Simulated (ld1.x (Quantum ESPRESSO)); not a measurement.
# Building the PAW potential for Co (Z = 27) (PBE, scalar-relativistic).

| Property | Result |
| --- | --- |
| Element | cobalt (Co) |
| Generator | ld1.x (Quantum ESPRESSO) 7.5 |
| Type | PAW |
| Functional | PBE |
| Relativity | scalar-relativistic |
| Frozen core | [Ne] |
| Valence charge | 17 |
| Reference configuration | 3s2 3p6 3d7 4s2 4p0 |
| Partial waves | 3s (bound): rcut 1.05, rcutus 1.10 bohr; 4s (bound): rcut 1.05, rcutus 1.10 bohr; 3p (bound): rcut 1.15, rcutus 1.20 bohr; 4p (bound, empty): rcut 1.15, rcutus 1.20 bohr; 3d (bound): rcut 1.35, rcutus 1.55 bohr; 3d channel at 1.65 Ry: rcut 1.35, rcutus 1.55 bohr |
| Local potential | all-electron potential smoothed inside 1.50 bohr (lloc = -1) |
| Core correction | Bessel-smoothed model core inside 1.05 bohr |
| Augmentation charge | PSQ, inside the norm-conserving radii |

All-electron outer shells of the reference configuration (PBE, scalar-relativistic, ld1.x):

```csv
shell,level (eV),outermost node (bohr),outermost maximum (bohr)
2s,-899.00,0.08,0.21
2p,-769.94,–,0.17
3s,-102.40,0.31,0.66
3p,-65.64,0.28,0.68
3d,-8.20,–,0.66
4s,-5.47,0.96,2.32
4p,-1.28,1.05,3.25
```

What the tests gave:

```
Cutoffs needed                            : 70 Ry and 110 Ry (the cutoffs (Ry, on a coarse ladder) from which the occupation-weighted sum of valence levels, in a spherical-Bessel basis at the reference potential, stays within 10 and 1 mRy of its value at 400 Ry)
Ghost test                                : no extra level below or beside the all-electron valence levels (s, p, d, f tested) (spherical-Bessel basis up to 400 Ry, 20 bohr box)
Configuration tests                       : 1 of 7 tests not solved or not reliable; not counted: 3s2 3p6 3d6 4s0 4p0 (solver errors, printed error -2469 eV)
Lowest eigenvalue of the overlap operator : 0.24 (p channel)
Density cutoff estimated by the generator : 332 Ry
```

Generation and tests took about 2.5 s on one core of a shared server CPU.
